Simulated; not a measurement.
A made-up structure of C2H5BS, singlet:

```xyz
9
angstrom
C -0.6410 -1.0050 0.3197
C 0.1643 0.2377 0.7603
B 0.9392 0.9677 -0.0435
S -1.3408 -1.2524 -1.2967
H 1.0359 0.7348 -1.1655
H 1.5746 1.8439 0.3454
H 0.1658 0.4924 1.8195
H -0.8228 -1.8087 0.9865
H -1.0109 -0.0714 -1.8510
```

It is relaxed with PBE-D4/def2-SVP and then PBE0-D4/def2-TZVP. Atoms count as bonded within 1.22 times the sum of their covalent radii (H–H: 0.88 Å). The end point is not checked to be a true minimum.

(1) Does its bonding change? (A judgement: the text doesn't fix the answer.)

## Answers

(1) Computed: No: no bond forms or breaks.

Where it ends: The first stage lowers the energy by 1.66 eV in 7 steps. It ends as C₂H₅BS ([BH2][CH][CH][SH]):
| atom | x (Å) | y (Å) | z (Å) |
| --- | --- | --- | --- |
| C1 | -0.6984 | -0.8853 | 0.3621 |
| C2 | 0.1715 | 0.0731 | 0.7626 |
| B3 | 0.8871 | 1.0754 | -0.1234 |
| S4 | -1.2721 | -1.2868 | -1.2106 |
| H5 | 0.7279 | 1.0961 | -1.3140 |
| H6 | 1.6364 | 1.8788 | 0.3494 |
| H7 | 0.3438 | 0.0874 | 1.8369 |
| H8 | -1.1507 | -1.5498 | 1.0965 |
| H9 | -0.5815 | -0.3499 | -1.8847 |

Labels in which every atom is bracketed show which atoms are joined, not bond orders.

For scale, one of the runs: PBE0-D4/def2-TZVP relaxation, 160 basis functions, launched by `dft run in.yaml --threads 2 --pin off --events-out ev --progress --plain --max-ram 4352MiB`. Hardware: 2 CPU threads of an Arm Neoverse V2, shared host. Wall time about 21 s.
